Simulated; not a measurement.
Species: the einsteinium ion Es3.75+. Configuration: [Hg] 5f(up 5, down 5) 6p(up 2.75, down 2.5) (fractional occupations, a model configuration). Calculated with a radial shooting solver on a logarithmic mesh with Libxc functionals: scalar-relativistic Kohn-Sham, PBE, spin-polarised, spherical densities, point nucleus.

Radial electron density D(r) = 4 pi r^2 rho(r):

```
   r/bohr * D(r) (the largest magnitude, 197, reaches the edge; | marks zero)
 0.002507 |                       *
  0.00337 |                              *
 0.004495 |                                   *
 0.006044 |                                       *
 0.008061 |                                        *
  0.01075 |                                     *
  0.01445 |                                   *
  0.01928 |                                     *
  0.02592 |                                              *
  0.03457 |                                                      *
  0.04611 |                                                    *
  0.06199 |                                            *
  0.08268 |                                               *
   0.1112 |                                                     *
   0.1483 |                                         *
   0.1978 |                                  *
   0.2659 |                                       *
   0.3546 |                          *
   0.4768 |              *
   0.6359 |             *
   0.8549 |        *
     1.14 |    *
    1.521 |  *
    2.045 |*
    2.727 *
    3.667 *
     4.89 *
```

D(r) has 4 maxima, at r = 0.00732, 0.0381, 0.108, 0.260 bohr, and minima at 0.0153, 0.0672, 0.187 bohr, inside which lie 1.82, 10.75, 30.24 electrons.

The run behind this took 0.49 s (wall time) on one thread (processor not recorded).
